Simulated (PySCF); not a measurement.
Run record: geometry optimisation, `[F][Ag]1([F])<-[NH2]CC[NH2]->1` (Ag(en)F2) [radical].

Method: PBE0-D3(BJ)/def2-SVP geometry optimisation, gas phase, def2 core potentials past Kr (PySCF 2.14.0). Start geometry: GFN2-xTB. The input is one job of a driver script: a line of settings, then coordinates in Å.

Input:
```
{"job": {"xc": "PBE0", "basis": "def2-SVP", "d3": "d3bj", "grid": 1, "maxiter": 30, "shake": 0.03, "kind": "geom"}, "charge": 0, "multiplicity": 2}
Ag    -1.312850    -1.468590     0.015130
N      0.955150    -1.053410     0.044860
C      1.231300     0.324070    -0.362860
C      0.411540     1.302660     0.325630
N     -1.061810     0.941650    -0.092170
H      1.274100    -1.211020     0.992660
H      1.461950    -1.722150    -0.547700
H      2.364930     0.630010    -0.083810
H      1.178720     0.428980    -1.363310
H      0.381640     1.175230     1.450740
H      0.558280     2.319100     0.102150
H     -1.218860     1.276200    -0.989880
H     -1.822320     1.446220     0.506860
F     -3.410620    -1.060310    -0.000380
F     -1.023930    -3.404750     0.046080
```

Output:
```
step   0  E = -536.40894989  max force = 0.098859
step   1  E = -536.44754143  max force = 0.034116
step   2  E = -536.45013866  max force = 0.005468
step   3  E = -536.45053377  max force = 0.003638
step   4  E = -536.45069531  max force = 0.002059
step   5  E = -536.45074321  max force = 0.000957
step   6  E = -536.45076466  max force = 0.001046
step   7  E = -536.45077721  max force = 0.000922
step   8  E = -536.45078457  max force = 0.000421
optimisation converged
```

Energies in Eh; «max force» is the largest Cartesian gradient component in Eh/bohr.

Problem. Give the first gradient maximum in eV/Å.

Solution. With 1 Eh/bohr = 51.422 eV/Å, 5.084 eV/Å.

Summary of the converged run: final energy -536.45078 Eh after 8 steps; dipole 11.26 D.

Problem. Where do the atoms end?

Solution. 0.102 Å rms from the input after alignment:
```
atom  x, y, z in Å
Ag1   -1.2779   -1.3130   -0.0038
N2     0.9735   -1.0515    0.0675
C3     1.2909    0.3226   -0.3001
C4     0.2871    1.2881    0.3229
N5    -1.0696    0.9390   -0.0766
H6     1.2802   -1.2894    1.0097
H7     1.3655   -1.7505   -0.5598
H8     2.3145    0.6236   -0.0146
H9     1.2330    0.3997   -1.3983
H10    0.3447    1.2115    1.4208
H11    0.5645    2.3245    0.0602
H12   -1.2945    1.2429   -1.0228
H13   -1.7947    1.3034    0.5376
F14   -3.2515   -1.0441    0.0022
F15   -0.9984   -3.2830   -0.0009
```

On one thread, Intel Xeon Platinum 8488C (x86_64) (shared host), this took 4.0 min of wall time and 0.75 GiB of memory at its peak.
Labels such as C1 count atoms from 1, the log's own numbers from 0.
